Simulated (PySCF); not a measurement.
SMILES [Si](C)([N]C)(C)C, doublet, GFN2-xTB optimised geometry.

```
18

C      2.00    -0.13     0.00
N      1.03    -1.13     0.00
Si    -0.65    -1.13     0.00
C     -1.58     0.54     0.00
C     -1.21    -2.15     1.53
C     -1.21    -2.15    -1.53
H      1.61     0.90     0.01
H      2.64    -0.25    -0.89
H      2.66    -0.27     0.86
H     -2.66     0.42     0.01
H     -1.32     1.13    -0.88
H     -1.31     1.13     0.87
H     -1.02    -1.61     2.45
H     -2.26    -2.37     1.47
H     -0.66    -3.09     1.57
H     -1.01    -1.61    -2.45
H     -0.66    -3.09    -1.57
H     -2.27    -2.37    -1.47
```

Density from PySCF 2.14.0 with unrestricted PBE0/def2-SVP at that geometry.

Minimum of the electron density along straight lines between bonded atoms, close to the bond critical point (lines longer than 1.1 times the sum of covalent radii, or with two minima, are not listed):

```
bond    length / Å  ρ at the minimum / e bohr⁻³  ∇²ρ there / e bohr⁻⁵  position (fraction from the first atom)
------  ----------  ---------------------------  --------------------  ---------------------------------------
C1–N2        1.399                        0.295                 -0.90                                     0.37
N2–Si3       1.681                        0.132                  0.87                                     0.60
Si3–C4       1.913                        0.109                  0.30                                     0.38
Si3–C5       1.919                        0.108                  0.29                                     0.38
Si3–C6       1.920                        0.108                  0.29                                     0.38
C1–H7        1.096                        0.276                 -1.01                                     0.62
C1–H8        1.097                        0.271                 -0.99                                     0.63
C1–H9        1.097                        0.271                 -0.99                                     0.63
C4–H10       1.086                        0.271                 -0.96                                     0.62
C4–H11       1.087                        0.270                 -0.95                                     0.62
C4–H12       1.087                        0.270                 -0.95                                     0.62
C5–H13       1.084                        0.273                 -0.97                                     0.62
C5–H14       1.084                        0.272                 -0.97                                     0.62
C5–H15       1.083                        0.274                 -0.99                                     0.63
C6–H16       1.084                        0.273                 -0.97                                     0.62
C6–H17       1.083                        0.274                 -0.99                                     0.63
C6–H18       1.084                        0.272                 -0.97                                     0.62
```
